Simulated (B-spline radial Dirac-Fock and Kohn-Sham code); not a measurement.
**Rn⁷⁴⁺: scattering cross sections and density moments**

System: the Rn⁷⁴⁺ ion, 1s2 2s2 2p6 3s2.

Input of the calculation (task.json; shells as n, l, electrons):

```json
{"items": [{
  "Z": 86,
  "q": 74,
  "cfg": [[1, 0, 2], [2, 0, 2], [2, 1, 6], [3, 0, 2]],
  "A": 222,
  "rrms": 5.6915,
  "do": ["scatter"],
  "s": [0.0, 0.04, 0.05, 0.06, 0.08, 0.1, 0.11, 0.14, 0.17, 0.2, 0.25, 0.3, 0.36, 0.44, 0.53, 0.64, 0.77, 0.94, 1.13, 1.37, 1.66, 2.01],
  "pz": [0, 0.1, 0.2, 0.3, 0.4, 0.5, 0.6, 0.8, 1.0, 1.2, 1.4, 1.6, 1.8, 2.0, 2.5, 3.0, 4.0, 5.0, 7.0, 10.0, 15.0, 20.0, 30.0, 40.0, 60.0, 100.0],
  "hv_scatter": [1000, 5000, 8047.8, 10000, 17479.3, 20000, 100000, 1000000]
}]}
```

Command: `python xray_run.py task.json out`

Calculated with a B-spline atomic structure program, using Dirac-Fock orbitals of the configuration average with a finite nucleus.

| Property | Result |
| --- | --- |
| Sum of ⟨r⟩ | 0.7914 bohr |
| Sum of ⟨r²⟩ | 0.08480 bohr² |
| Sum of ⟨1/r⟩ | 436.27 per bohr |
| Langevin diamagnetic susceptibility | -0.0672 × 10⁻⁶ cm³/mol |
| Lamb shielding (α²/3)Σ⟨1/r⟩ | 7744 ppm |

Coherent scattering is the Thomson cross section weighted by f₀², without anomalous dispersion; incoherent scattering is Klein-Nishina weighted by S. The Lamb formula is the non-relativistic shielding expression. Electron correlation is left out. A dash stands where the photon energy is too low for the impulse approximation behind that column.

| hν (keV) | coherent (b) | incoherent (b) | incoherent per electron (b) |
| --- | --- | --- | --- |
| 1 | 95.76 | – | – |
| 5 | 94.99 | – | – |
| 8.0478 | 93.74 | – | – |
| 10 | 92.67 | – | – |
| 17.4793 | 86.92 | – | – |
| 20 | 84.55 | – | – |
| 100 | 26.82 | 2.876 | 0.240 |
| 1000 | 0.5760 | 2.403 | 0.200 |

Incoherent scattering overtakes coherent scattering between 100 and 1000 keV.
